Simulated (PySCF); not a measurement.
# Ce(Cp)Cl2 at several levels of theory

Computed with PySCF 2.14.0 (density fitting, no spin-orbit coupling) at the geometry relaxed with PBE0:

```xyz
13
Ce(Cp)Cl2 (singlet in the valence; each metal's 4f electrons, 1 of them, lie in its core potential, out of spins and levels)
Ce   -0.0019   -0.0120   -0.2633
C     1.1675    0.3090    2.2398
C     0.0635    1.1997    2.2210
C    -1.1286    0.4283    2.2402
C    -0.7617   -0.9352    2.2379
C     0.6598   -1.0093    2.2353
H     2.2211    0.5901    2.2543
H     0.1210    2.2896    2.2582
H    -2.1474    0.8174    2.2575
H    -1.4504   -1.7812    2.2715
H     1.2565   -1.9227    2.2706
Cl    2.2572    0.0127   -1.5805
Cl   -2.2564    0.0136   -1.5880
```

```tsv
level	basis	state	HOMO (eV)	gap (eV)	charge on Ce1 (e)	population of f-type functions on Ce1 (polarisation alone where 4f lies in the core)	dipole about the centre of mass (D)	largest force component (eV/Å)
PBE0	Ce lcecp-1-SVP with ECP47, C def2-SVP, H def2-SVP, Cl def2-SVP	singlet	-7.34	5.01	0.97	0.05	3.32	0.01
TPSS	the same	singlet	-6.27	3.46	0.91	0.05	3.26	0.39
PBE0	Ce lcecp-1-TZVP with ECP47, C def2-TZVP, H def2-TZVP, Cl def2-TZVP	singlet	-7.30	5.01	1.38	0.08	3.47	0.34
```

In the lcecp rows the 4f levels are missing from HOMO and gap, and the state counts the valence alone.

Charges are Mulliken's, which hang on the basis. The relaxation used the grid (50, 194), these runs (75, 302) or, all-electron (x2c bases, spin-free X2C Hamiltonian), (99, 590).

Question: What does PBE with Ce lcecp-1-SVP with ECP47, C def2-SVP, H def2-SVP, Cl def2-SVP give here?

Answer: state singlet, HOMO (eV) -6.24, gap (eV) 3.22, charge on Ce1 (e) 0.79, population of f-type functions on Ce1 (polarisation alone where 4f lies in the core) 0.05, dipole about the centre of mass (D) 3.09, largest force component (eV/Å) 0.29. Time: 30 s on 4 threads of Intel(R) Xeon(R) Processor @ 2.50GHz (Skylake/Cascade Lake), with other jobs on the host, from an already converged density.

In the first row's basis the gap widens with exact exchange: 3.2 to 3.5 eV for PBE, TPSS (none); 5.0 eV for PBE0 (a fixed share).

No frequency check is given that shows the relaxed geometry to be a minimum. An lcecp potential fixes the number of 4f electrons, so in runs with it no electron can move into or out of that shell.
